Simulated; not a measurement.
A set of 12 reactions (ligand exchange), with CCSD(T)/CBS values in kJ/mol:

| reaction | ΔE |
| --- | --- |
| `NCS[SiH3]` + `[OH][Sc]([OH])[OH]` → `[OH][Sc]([OH])[O][SiH3]` + `NCS` | -61.4 |
| `BSC(=C)Cl` + `Cl[SiH2][SeH]` → `B[Se][SiH2]Cl` + `C=C(S)Cl` | 6.3 |
| `CN([SiH2]Cl)[SiH2]Cl` + `O[SiH](O)S` → `O[SiH](O)S[SiH2]Cl` + `CN[SiH2]Cl` | -2.9 |
| `BNCOC` + `C[Si](O)(O)O` → `BO[Si](C)(O)O` + `COCN` | 9.5 |
| `[SiH3]CSSS` + `C[O][Al]([OH])[F]` → `C[O][Al]([F])[O][SiH3]` + `CSSS` | -113.4 |
| `[Cl][GaH2]` + `[AsH3]` → `[GaH2][AsH2]` + HCl | 65.4 |
| `C[Si](O)(S)BF` + `N[SiH3]` → `FBN[SiH3]` + `C[SiH](O)S` | -168.4 |
| `C[S][SbH2]` + `N[SiH](O)F` → `N[SiH](F)[O][SbH2]` + CH₃SH | 32.1 |
| `C[SiH2][SiH2]S` + `OC(F)F` → `C[SiH2]OC(F)F` + `[SiH3]S` | -83.7 |
| `[InH2][BH][TeH]` + `CC(C)(C)N` → `CC(C)(C)[NH][InH2]` + `B[TeH]` | -21.1 |
| `OB[O][SnH3]` + `[NH2][GaH2]` → `OB[NH][GaH2]` + `[OH][SnH3]` | 54.7 |
| `C[SiH2]S[SiH](C)Cl` + `OB(O)O` → `C[SiH2]OB(O)O` + `C[SiH](S)Cl` | -25.2 |

Isolated molecules relaxed with PBE0-D4/def2-TZVP; ΔE leaves out vibrations. CCSD(T)/CBS is the MP2 limit (def2-TZVPP, def2-QZVPP) plus CCSD(T) − MP2 in def2-TZVPP, frozen cores. This one scheme is used for every species. DFT in def2-TZVPP. B3LYP here is the variant with VWN-RPA as its local correlation; programs differ in this. Elements past krypton have def2 core potentials. For As, Ga, In, Sb, Sc, Se, Sn, Te outer-core shells are correlated without core-valence functions, which leaves a few kJ/mol of doubt a bond. Scalar relativity is left out up to krypton. One conformer a species, not always the lowest. Close contacts that the SMILES don't draw, and that count in the energies: Ga···O 2.21 Å in `OB[NH][GaH2]`.

Question: Give the mean, mean absolute and largest difference (level minus CCSD(T)/CBS, kJ/mol) for: PBE-D4, r2SCAN-D4, B3LYP-D4, ωB97X-V, B2PLYP, r2SCAN, PBE0, B3LYP, HF/def2-TZVPP, MP2/def2-TZVPP, SCS-MP2/def2-TZVPP, CCSD/def2-TZVPP, CCSD(T)/def2-TZVPP, SCS-MP2/def2-QZVPP. (Best estimate.)

Answer: the program gave:
| level | mean | mean absolute | largest |
| --- | --- | --- | --- |
| PBE-D4 | 7.8 | 10.3 | 25.9 |
| r2SCAN-D4 | 1.8 | 3.1 | -6.4 |
| B3LYP-D4 | 0.5 | 2.4 | 4.7 |
| ωB97X-V | 0.3 | 3.0 | 7.0 |
| B2PLYP | -1.6 | 3.6 | -8.5 |
| r2SCAN | 1.6 | 3.3 | -7.1 |
| PBE0 | 4.9 | 7.2 | 16.7 |
| B3LYP | -0.8 | 4.8 | -12.8 |
| HF/def2-TZVPP | -8.2 | 14.7 | -34.9 |
| MP2/def2-TZVPP | -0.9 | 2.4 | -6.3 |
| SCS-MP2/def2-TZVPP | -3.2 | 4.7 | -10.0 |
| CCSD/def2-TZVPP | -2.1 | 4.0 | -8.2 |
| CCSD(T)/def2-TZVPP | -0.8 | 1.9 | 4.2 |
| SCS-MP2/def2-QZVPP | -2.9 | 4.1 | -10.6 |

The largest T1 diagnostic in the set is 0.016, for `[OH][Sc]([OH])[OH]` (customary mark 0.02).

CCSD(T)/CBS is a level of theory with its own doubt, and the functionals carry their triple-zeta basis error, so these figures describe this set and don't rank the functionals.

Wall times of runs on species here (2 to 18 atoms): PBE-D4/def2-TZVPP single point (48 runs), 0.25 to 9.5 s each on 2 to 4 threads, plus one NVIDIA H100 GPU for 7 of the runs; r2SCAN-D4/def2-TZVPP single point (48 runs), 0.6 to 16 s each on 2 to 4 threads, plus one NVIDIA H100 GPU for 7 of the runs; PBE0-D4/def2-TZVP relaxation (48 runs), 0.65 s to 1.7 min each on 2 to 4 threads, plus one NVIDIA H100 GPU for 8 of the runs; PBE0-D4/def2-TZVP vibrational analysis (34 runs), 1.5 s to 5.1 min each on 2 to 4 threads, plus one NVIDIA H100 GPU for one of the runs. They ran on various AMD EPYC, Arm Neoverse and Intel Xeon processors (where recorded). Some hosts and some GPUs were shared, and the program was a development build.
